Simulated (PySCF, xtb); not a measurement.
(E)-1-chloro-1-fluoroprop-1-ene (C₃H₄ClF), SMILES C/C=C(\F)Cl. Atoms are numbered in the order given.

```xyz
9

C      0.2670    -2.3992     0.0000
C      0.7049    -0.9662     0.0000
C     -0.1344     0.0695     0.0000
F     -1.4597    -0.0698     0.0000
Cl     0.3445     1.7344     0.0000
H      0.6564    -2.9294     0.8858
H     -0.8279    -2.4876     0.0000
H      0.6564    -2.9294    -0.8858
H      1.7718    -0.7346     0.0000
```
Charge 0, spin multiplicity 1.

Geometry optimised at B3LYP-D3(BJ)/def2-SVP.

Method: PySCF with C-PCM-PBE0/def2-SVP.

The values are the electrostatic part of the solvation free energy, E(continuum) − E(gas) at the gas-phase geometry, in a cavity of scaled van der Waals radii (PySCF's table); cavitation and dispersion terms are not included. In vacuum the orbital gap is 7.49 eV. The dipole moment in vacuum is 1.64 D.

Question: Estimate the values in water (ε = 78.36), 2-propanol (ε = 19.26), ethylethanoate (ε = 5.99). (The exact figures need the calculation; the answer reports its results.)

Answer: 
```csv
solvent,ε,ΔG(elec) (kcal/mol),dipole (D),gap (eV)
water,78.36,-1.6,2.14,7.52
2-propanol,19.26,-1.5,2.11,7.51
ethylethanoate,5.99,-1.3,2.04,7.51
```

For comparison, GFN2-xTB/ALPB(water) (xtb, at the GFN2-xTB geometry, all terms of that model) gives -2.1 kcal/mol.
